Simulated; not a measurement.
Values are calculated unless marked as measured or tabulated.
All-electron atom: Lr48+ in [Kr] 4d10 4f9.

Code: a radial shooting solver on a logarithmic mesh with Libxc functionals. Model: scalar-relativistic Kohn-Sham, exchange-only LDA, spin-polarised, spherical densities, point nucleus; open shells are filled with parallel spins first (spin-orbit coupling, left out, can overturn this in heavy ions).

Energy parts (hartree):
| part | energy |
|---|---|
| total | -36084.9397 |
| kinetic | 45531.3775 |
| electron-nucleus | -89715.0643 |
| Hartree | 8569.5324 |
| exchange | -470.7853 |

Orbitals (lengths in bohr, moments of r in powers of bohr; <r^-3> diverges for s and p1/2):
| orbital | occ. | eigenvalue (hartree) | <r^-3> | <r> | <r^2> | <1/r> |
|---|---|---|---|---|---|---|
| 1s up | 1 | -5745.073 | - | 0.01138 | 0.0001857 | 154.7 |
| 1s down | 1 | -5745.073 | - | 0.01138 | 0.0001857 | 154.7 |
| 2s up | 1 | -1185.371 | - | 0.04777 | 0.002733 | 36.45 |
| 2s down | 1 | -1185.352 | - | 0.04777 | 0.002733 | 36.45 |
| 2p up | 3 | -951.7681 | 78270 | 0.04633 | 0.002640 | 27.99 |
| 2p down | 3 | -951.7480 | 78280 | 0.04633 | 0.002639 | 27.99 |
| 3s up | 1 | -364.6419 | - | 0.1235 | 0.01751 | 13.26 |
| 3s down | 1 | -364.3196 | - | 0.1235 | 0.01749 | 13.27 |
| 3p up | 3 | -301.3124 | 20050 | 0.1306 | 0.01981 | 10.94 |
| 3p down | 3 | -300.9564 | 20080 | 0.1305 | 0.01979 | 10.95 |
| 3d up | 5 | -256.8283 | 1976 | 0.1195 | 0.01664 | 9.996 |
| 3d down | 5 | -256.5412 | 1980 | 0.1194 | 0.01661 | 10.00 |
| 4s up | 1 | -148.6744 | - | 0.2583 | 0.07521 | 5.992 |
| 4s down | 1 | -148.2092 | - | 0.2585 | 0.07532 | 5.984 |
| 4p up | 3 | -127.1896 | 6105 | 0.2804 | 0.08912 | 5.118 |
| 4p down | 3 | -126.7660 | 6083 | 0.2807 | 0.08931 | 5.109 |
| 4d up | 5 | -109.8782 | 579.1 | 0.2842 | 0.09249 | 4.670 |
| 4d down | 5 | -109.4604 | 576.4 | 0.2846 | 0.09275 | 4.661 |
| 4f up | 7 | -93.76022 | 140.8 | 0.2649 | 0.07992 | 4.369 |
| 4f down | 2 | -93.26918 | 140.4 | 0.2654 | 0.08027 | 4.363 |

The highest occupied level is 4f down at -2538.0 eV. Spin moment in Bohr magnetons: 5. The density falls to 0.001 e/bohr^3 at r = 0.87 bohr. For comparison, the ionisation energy in NIST's Atomic Spectra Database is 2470 eV (theoretical). In exact Kohn-Sham theory the highest level is minus the ionisation energy, but local and semilocal functionals leave it too shallow, through self-interaction and a potential that decays too fast; potentials with the right tail come closer. Summed over all electrons, <r^2> = 2.674 bohr^2, which gives a Langevin (diamagnetic) susceptibility term of -2.12 x 10^-6 cm^3/mol.

Time and hardware: the calculation behind this needed 0.24 s on one thread (processor not recorded).
